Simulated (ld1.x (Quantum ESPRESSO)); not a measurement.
Scattering properties, ultrasoft potential for N

| Property | Result |
| --- | --- |
| Element | nitrogen (N) |
| Generator | ld1.x (Quantum ESPRESSO) 7.5 |
| Type | ultrasoft |
| Functional | PBE |
| Relativity | non-relativistic |
| Frozen core | [He] |
| Valence charge | 5 |
| Reference configuration | 2s2 2p2.75 (charge +0.25) |
| Partial waves | 2s (bound): rcut 0.70, rcutus 0.85 bohr; 2s channel at -1.15 Ry: rcut 0.70, rcutus 0.85 bohr; 2p (bound): rcut 2.40, rcutus 2.65 bohr; 2p channel at -0.45 Ry: rcut 2.40, rcutus 2.65 bohr |
| Local potential | all-electron potential smoothed inside 2.40 bohr (lloc = -1) |
| Core correction | a·sin(br)/r model core inside 0.65 bohr |
| Augmentation charge | PSQ, inside the norm-conserving radii |

The phase is arctan(r·u′/u) with u = r·R(r), unwrapped; energies in Ry, scanned from -4 to 5 Ry. A pole is an energy at which the radial function vanishes at the test radius. The pseudo phase is shifted by a multiple of π to meet the all-electron one at the reference energy, and phase errors are pseudo minus all-electron; the curves can meet again beyond the range given. Levels narrower than the energy grid can be missing from the lists of poles.

Task: For each channel, where are the poles, and over which energies does the pseudopotential scatter like the atom?

Result:

| channel | radius (bohr) | reference energy (Ry) | poles, all-electron | poles, pseudo | unbroken range about the reference energy with phases within 0.05 rad | phase error 1 Ry above the reference energy (rad) |
| --- | --- | --- | --- | --- | --- | --- |
| s | 2.89 | -1.60 | -1.50, 2.92 | -1.50, 2.85 | below 4.6 | -0.000 |
| p | 2.89 | -0.75 | -0.59, 3.11 | -0.59, 3.28 | below 4.3 | +0.000 |

Phases in the p channel:

```tsv
E (Ry)	all-electron	pseudo
-4.00	1.391	1.391
-3.52	1.378	1.378
-3.04	1.362	1.362
-2.56	1.339	1.339
-2.08	1.306	1.307
-1.60	1.249	1.249
-1.12	1.067	1.067
-0.64	-1.498	-1.498
-0.16	-1.838	-1.838
0.32	-2.040	-2.039
0.80	-2.526	-2.517
1.28	-3.791	-3.763
1.76	-4.376	-4.359
2.24	-4.564	-4.550
2.72	-4.659	-4.644
3.20	-4.723	-4.704
3.68	-4.777	-4.750
4.16	-4.834	-4.793
4.64	-4.911	-4.839
```

Time and hardware: the calculation behind this took 0.68 s of wall time on one thread (processor not recorded).
